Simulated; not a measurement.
Ionisation ladder of rutherfordium, from Rf to Rf11+. Each ion is in the ground configuration listed by NIST, and IE = E(next ion) - E(this ion). All-electron calculation, Dirac Kohn-Sham, PBE, spin-unpolarised, spherical densities, point nucleus; open shells are shared between the two j in proportion to 2j + 1. Program: a radial shooting solver on a logarithmic mesh with Libxc functionals.

| species | configuration | E (hartree) | IE, Delta-SCF (eV) | <r> HOMO (bohr) | IE, NIST (eV) | kind | error (eV) |
|---|---|---|---|---|---|---|---|
| Rf | [Rn] 5f14 6d2 7s2 | -38778.9484 | 5.618 | 3.00 | 6.02 | theory | -0.402 |
| Rf+ | [Rn] 5f14 6d1 7s2 | -38778.7420 | 13.683 | 2.53 | 14.35 | theory | -0.667 |
| Rf2+ | [Rn] 5f14 7s2 | -38778.2391 | 24.128 | 2.83 | 23.84 | theory | +0.288 |
| Rf3+ | [Rn] 5f14 7s1 | -38777.3525 | 32.035 | 2.71 | 31.87 | theory | +0.165 |
| Rf4+ | [Rn] 5f14 | -38776.1752 | 65.105 | 0.946 | 64 | theory | +1.105 |
| Rf5+ | [Rn] 5f13 | -38773.7826 | 84.738 | 0.920 | 77 | theory | +7.738 |
| Rf6+ | [Rn] 5f12 | -38770.6686 | 105.45 | 0.897 | 102 | theory | +3.5 |
| Rf7+ | [Rn] 5f11 | -38766.7932 | 127.16 | 0.876 | 119 | theory | +8.2 |
| Rf8+ | [Rn] 5f10 | -38762.1203 | 149.76 | 1.34 | 146 | theory | +3.7 |
| Rf9+ | [Rn] 5f9 | -38756.6165 | 173.22 | 1.31 | 169 | theory | +4.2 |
| Rf10+ | [Rn] 5f8 | -38750.2508 | 197.48 | 1.28 | 193 | theory | +4.5 |
| Rf11+ | [Rn] 5f7 | -38742.9936 | 222.49 | 1.25 | 225 | theory | -2.5 |

Reference values: NIST Atomic Spectra Database (exp. = measured, semi-emp. = semi-empirical, theory = theoretical value adopted there). The ionisation energy per charge of the ion left behind rises most, in proportion, at Rf4+ ([Rn] 5f14), from 8.009 to 13.021 eV. Spin polarisation and multiplet splitting are left out, so open shells lie too high by an amount that depends on their filling. Sharing an open shell by 2j + 1 raises it above the true ground level by a part of the spin-orbit splitting, which enters the differences from NIST.

Beside tabulated values, note that spin-unpolarised runs miss the spin-polarisation part of the exchange energy of open shells.

Cost: 13 timed runs behind this took 0.26 to 5.5 s of wall time each (median 0.29 s), on one thread (processor not recorded).
